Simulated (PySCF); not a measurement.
(Me)3Zr-O-SiH3, C3H12OSiZr (singlet state).
Bonds: Zr1–C2, Zr1–C3, Zr1–C4, Zr1–O5, O5–Si6. Hydrogens: H7, H8, H9 on C2; H10, H11, H12 on C3; H13, H14, H15 on C4; H16, H17, H18 on Si6.

Method: PySCF, PBE0-D3(BJ)/def2-SVP geometry optimisation, gas phase, def2 core potentials past Kr.

Question: Give the optimised bond lengths and angles.

Answer: 
| bond | length (Å) |
| --- | --- |
| Zr1–C2, Zr1–C3, Zr1–C4 | 2.221 |
| Zr1–O5 | 1.938 |
| C2–H7 and 8 like bonds | 1.106 |
| O5–Si6 | 1.661 |
| Si6–H16, Si6–H17, Si6–H18 | 1.493 |

Bonds in one row agree within 0.01 Å and their mean is given. A selection of angles:
| angle | degrees |
| --- | --- |
| C2–Zr1–C3 | 108.2 |
| C2–Zr1–O5 | 110.4 |
| C3–Zr1–O5 | 111.0 |
| Zr1–C2–H7 | 111.8 |
| Zr1–C2–H8 | 109.8 |
| Zr1–C2–H9 | 113.1 |
| H7–C2–H8 | 107.2 |
| Zr1–O5–Si6 | 179.3 |
| O5–Si6–H16 | 109.9 |
| H16–Si6–H17 | 109.1 |

O5 (oxygen bonded to Si and Zr) is linear (angle 179.3°). Si6 (silicon bonded to O and 3 H) is tetrahedral (angles from 109.1° to 109.9°). Zr1 (zirconium bonded to 3 C and O) is tetrahedral (angles from 108.0° to 111.0°). All 3 C–Zr bonds measure 2.219 to 2.221 Å.

No frequency check.

Time and hardware: the PBE0-D3(BJ)/def2-SVP geometry optimisation behind this (18 atoms in its input) took 4.5 min on one thread of Arm Neoverse V2, with a peak memory of 0.69 GiB. The host was shared with other jobs, which can slow a run.
